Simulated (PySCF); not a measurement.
Species: Cu(IH)(CN), C₄H₄CuN₃ (singlet state).
Geometry (PBE0-D3(BJ)/def2-SVP, Å), atoms numbered from 1 in this order:
```xyz
12
C4H4CuN3 angstrom
Cu     0.0138   -0.0083   -2.1035
C      0.0115   -0.0098   -0.1948
N     -1.0411   -0.1234    0.6454
C     -0.6726   -0.0792    1.9714
C      0.6781    0.0707    1.9763
N      1.0571    0.1084    0.6529
H     -1.9903   -0.2287    0.3110
H     -1.3819   -0.1563    2.7901
H      1.3823    0.1489    2.7992
H      2.0085    0.2153    0.3250
C      0.0175   -0.0083   -3.9783
N      0.0325   -0.0121   -5.1437
```

Computed at PBE0/pcSseg-1 (pcSseg-2 on Cu) (PySCF, non-relativistic), with Q(63Cu) = −0.22 b, Q(14N) = 0.02044 b: Cu1, 63Cu (I = 3/2): χzz = 81.33 MHz, η = 0.018; N3, 14N (I = 1): χzz = -2.451 MHz, η = 0.267; N12, 14N (I = 1): χzz = -5.112 MHz, η = 0.001.

(1) Where would the pure quadrupole (NQR) lines of 63Cu at Cu1 fall for the rigid, isolated species?

(2) Find the zero-field quadrupole resonance frequencies of 14N at N3.

(3) Find the zero-field quadrupole resonance frequencies of 14N at N12.

## Answers

(1) From ν = (|χ|/2)√(1 + η²/3): ν = 40.67 MHz (copper bonded to 2 C).

(2) From ν± = (3/4)|χ|(1 ± η/3) and ν0 = |χ|η/2: ν+ 2.002 MHz, ν− 1.674 MHz, ν0 0.328 MHz (nitrogen bonded to 2 C and H).

(3) From ν± = (3/4)|χ|(1 ± η/3) and ν0 = |χ|η/2: ν+ 3.835 MHz, ν− 3.833 MHz, ν0 0.002 MHz (nitrogen bonded to C).

In a crystal, neighbours and librations shift these lines. The basis is small and wasn't made for field gradients, so the couplings can be 20 % off. Field gradients at transition-metal nuclei can change strongly with the functional.

The run behind these numbers computed NMR shieldings as well. Hardware: an Intel Xeon at 2.50 GHz with one thread (shared host). Cost: 2.2 min wall (grids of density and orbitals included), 1.1 GiB resident at most.
